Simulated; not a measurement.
Species: Hg II. Configuration: [Kr] 4d10 4f14 5s2 5p5 5d10 6s1 6p1 (not the ground configuration).

Method: scalar-relativistic Kohn-Sham, LDA (Slater exchange, VWN5 correlation), spin-polarised, spherical densities, point nucleus; open shells are filled with parallel spins first (spin-orbit coupling, left out, can overturn this in heavy ions); computed with a radial shooting solver on a logarithmic mesh with Libxc functionals.

Energy parts (eV):
| part | energy |
|---|---|
| total | -533589.16 |
| kinetic | 599013.69 |
| electron-nucleus | -1328434.42 |
| Hartree | 205599.52 |
| exchange-correlation | -9767.95 |

Orbitals (lengths in bohr, moments of r in powers of bohr):
| orbital | occ. | eigenvalue (eV) | <r^2> |
|---|---|---|---|
| 1s up | 1 | -83140.26 | 0.0003810 |
| 1s down | 1 | -83140.06 | 0.0003810 |
| 2s up | 1 | -14750.76 | 0.005799 |
| 2s down | 1 | -14750.65 | 0.005799 |
| 2p up | 3 | -12725.61 | 0.004900 |
| 2p down | 3 | -12725.46 | 0.004900 |
| 3s up | 1 | -3513.357 | 0.03738 |
| 3s down | 1 | -3513.231 | 0.03738 |
| 3p up | 3 | -2928.420 | 0.03852 |
| 3p down | 3 | -2928.283 | 0.03852 |
| 3d up | 5 | -2312.440 | 0.03189 |
| 3d down | 5 | -2312.309 | 0.03189 |
| 4s up | 1 | -785.4181 | 0.1801 |
| 4s down | 1 | -785.2015 | 0.1800 |
| 4p up | 3 | -593.6139 | 0.2060 |
| 4p down | 3 | -593.3773 | 0.2059 |
| 4d up | 5 | -366.1381 | 0.2330 |
| 4d down | 5 | -365.8628 | 0.2328 |
| 4f up | 7 | -113.7311 | 0.2802 |
| 4f down | 7 | -113.3844 | 0.2793 |
| 5s up | 1 | -135.3325 | 0.9008 |
| 5s down | 1 | -134.3529 | 0.9005 |
| 5p up | 3 | -83.0228 | 1.196 |
| 5p down | 2 | -82.0307 | 1.195 |
| 5d up | 5 | -24.7170 | 2.316 |
| 5d down | 5 | -23.6843 | 2.295 |
| 5f up | 0 | -1.0020 | 195.6 |
| 5f down | 0 | -0.9596 | 230.8 |
| 6s up | 1 | -18.1796 | 6.391 |
| 6s down | 0 | -16.8498 | 6.421 |
| 6p up | 1 | -9.8422 | 11.14 |
| 6p down | 0 | -8.5847 | 11.96 |
| 7s up | 0 | -4.3333 | 39.23 |
| 7s down | 0 | -3.9972 | 43.22 |

The highest occupied level is 6p up at -9.842 eV. The configuration is held as typed, so some empty levels lie below it. The density falls to 0.001 e/bohr^3 at r = 4.26 bohr. Summed over all electrons, <r^2> = 56.87 bohr^2, which gives a Langevin (diamagnetic) susceptibility term of -45 x 10^-6 cm^3/mol. Spin moment in Bohr magnetons: 3.

Timing: the run behind this took 0.33 s of wall time on one thread (processor not recorded).
